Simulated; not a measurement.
The aim was a calculation of C4H8O, charge +1, doublet, geometry from GFN2-xTB (a state made from the parent by changing its charge; the spin is typed, not shown lowest) with MP2/STO-3G.

Here is a job for the program.
Input:
```yaml
crystal:
  periodic: [false, false, false]
  atoms:
    - {symbol: C, position_ang: [1.91351768, 0.21749610, -0.22369565]}
    - {symbol: C, position_ang: [0.77262910, -0.13114560, 0.67792091]}
    - {symbol: C, position_ang: [-0.57915917, -0.15273309, -0.13721971]}
    - {symbol: C, position_ang: [-1.65304318, 0.51825461, 0.65360187]}
    - {symbol: O, position_ang: [-0.64923510, -0.64027901, -1.20287940]}
    - {symbol: H, position_ang: [2.82568448, 0.20304250, 0.38990135]}
    - {symbol: H, position_ang: [1.86447241, 1.23878086, -0.60930430]}
    - {symbol: H, position_ang: [2.01854194, -0.47851806, -1.05308543]}
    - {symbol: H, position_ang: [0.82127124, -1.17079016, 1.02563620]}
    - {symbol: H, position_ang: [0.69220200, 0.54344119, 1.52918544]}
    - {symbol: H, position_ang: [-1.45454906, 1.59086535, 0.69856530]}
    - {symbol: H, position_ang: [-1.69323790, 0.13859351, 1.67376209]}
    - {symbol: H, position_ang: [-2.60417093, 0.34558490, 0.14473006]}
basis:
  gaussian:
    orbitals: STO-3G
total_charge: 1
magnetization: {spin_polarized: true, initial_magnetization: 1}
correlation: {method: MP2.5}
```

What the program printed (banner, timings and long lists left out):

```
Error: YAML parse error: error: line 22 column 23: unknown variant `MP2.5`, expected one of mp2, rpa, ccsd, ccsd_t, bccd, bccd_t, ccsdt, ccsdt_q, ccsdt_q_b, ccsdtq, fci, sc_nevpt2, fic_nevpt4_sd, fic_mrcisd_q, fic_mrcisd_q_relaxed
  --> <input>:22:23
   |
20 | total_charge: 1
21 | magnetization: {spin_polarized: true, initial_magnetization: 1}
22 | correlation: {method: MP2.5}
   |                       ^ unknown variant `MP2.5`, expected one of mp2, rpa, ccsd, ccsd_t, bccd, bccd_t, ccsdt, ccsdt_q, ccsdt_q_b, ccsdtq, fci, sc_nevpt2, fic_nevpt4_sd, fic_mrcisd_q, fic_mrcisd_q_relaxed
```

Why isn't this the intended calculation, and what should change?

The input asks for MP2.5, which is a different method from MP2 (the mean of the MP2 and MP3 energies) and is not among those accepts. The program stops before any SCF cycle: `Error: YAML parse error: error: line 22 column 23: unknown variant 'MP2.5', expected one of mp2, rpa, ccsd, ccsd_t, bccd, bccd_t, ccsdt, ccsdt_q, ccsdt_q_b, ccsdtq, fci, sc_nevpt2, fic_nevpt4_sd, fic_mrcisd_q, fic_mrcisd_q_relaxed`. Mend: mp2.
```diff
 magnetization: {spin_polarized: true, initial_magnetization: 1}
-correlation: {method: MP2.5}
+correlation: {method: mp2}
```
The mended run converges to -228.11866 Eh.
